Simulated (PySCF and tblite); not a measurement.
Values are calculated unless marked as measured or tabulated.
Stationary points of C5H9NO at GFN2-xTB, in Å:

Structure A

```
 1 C     0.672   -1.021   -0.876
 2 N     0.715    0.192   -0.100
 3 C     2.012    0.541    0.419
 4 C    -0.364    0.890    0.139
 5 C    -1.676    0.483   -0.227
 6 C    -2.457   -0.289    0.628
 7 O    -2.155   -0.798    1.713
 8 H     1.260   -0.909   -1.788
 9 H    -0.370   -1.227   -1.123
10 H     1.074   -1.849   -0.292
11 H     2.731    0.630   -0.398
12 H     1.965    1.485    0.959
13 H     2.360   -0.237    1.102
14 H    -0.199    1.755    0.787
15 H    -2.106    0.828   -1.148
16 H    -3.463   -0.473    0.205
```

Structure B

```
 1 C     0.892   -0.889   -1.239
 2 N     0.793   -0.040   -0.078
 3 C     1.992    0.657    0.306
 4 C    -0.392    0.255    0.473
 5 C    -1.624   -0.186    0.112
 6 C    -2.767    0.228    0.873
 7 O    -2.755    0.949    1.853
 8 H     1.905   -1.280   -1.312
 9 H     0.659   -0.343   -2.159
10 H     0.202   -1.726   -1.145
11 H     2.325    1.331   -0.491
12 H     1.812    1.242    1.204
13 H     2.794   -0.058    0.508
14 H    -0.354    0.916    1.331
15 H    -1.792   -0.830   -0.736
16 H    -3.730   -0.169    0.489
```

Structure C

```
 1 C     0.732   -1.227   -0.374
 2 N     0.706    0.171   -0.030
 3 C     2.010    0.783   -0.009
 4 C    -0.381    0.890    0.255
 5 C    -1.720    0.611    0.319
 6 C    -2.494   -0.571    0.109
 7 O    -2.142   -1.700   -0.196
 8 H     1.348   -1.774    0.344
 9 H     1.166   -1.356   -1.369
10 H    -0.277   -1.637   -0.368
11 H     2.481    0.697   -0.993
12 H     1.947    1.836    0.256
13 H     2.651    0.276    0.718
14 H    -0.133    1.923    0.483
15 H    -2.324    1.467    0.586
16 H    -3.576   -0.380    0.259
```

Geometries: GFN2-xTB; energies: PBE0/pcSseg-1 + D3(BJ); zero-point and thermal terms from GFN2-xTB harmonic modes (soft modes blended into free rotors).

Which structure is a saddle point, and along which motion?

A: one imaginary mode (1178i cm⁻¹ at GFN2-xTB, mostly on H15, H14), along the rotation about the C4–C5 bond (torsion N2–C4–C5–C6 from 0° to 178°, rising).

Give their symmetry and energies above the lowest.

A C1, 39.3 kcal/mol; B C1, 0.0 kcal/mol; C Cs, 3.7 kcal/mol.

Cost: the calculation behind this (16 atoms in its input) needed 59 s (wall time) on one thread of Arm Neoverse V2, with a peak memory of 0.86 GiB. The host was shared, so the time is rough.
